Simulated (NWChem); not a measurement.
```csv
,SMILES,formula,geometry optimised at
A,[NH2][GeH3],GeNH5,B3LYP/6-31G* (spherical d)
B,[SiH3][Si]Cl,"Si2H3Cl, singlet",PBE0/def2-SVP
C,[SH][Zn][CH3],CH4SZn,PBE0/def2-SVP
D,[F][GeH2][F],GeH2F2,PBE0/def2-SVP
```

Rank by vertical ionisation energy (ΔSCF), lowest first, as NWChem gives it at B3LYP/def2-SVP. Flexible species stand in one conformer each, which need not be the lowest.

B (8.51 eV), C (9.31 eV), A (9.66 eV), D (12.49 eV)
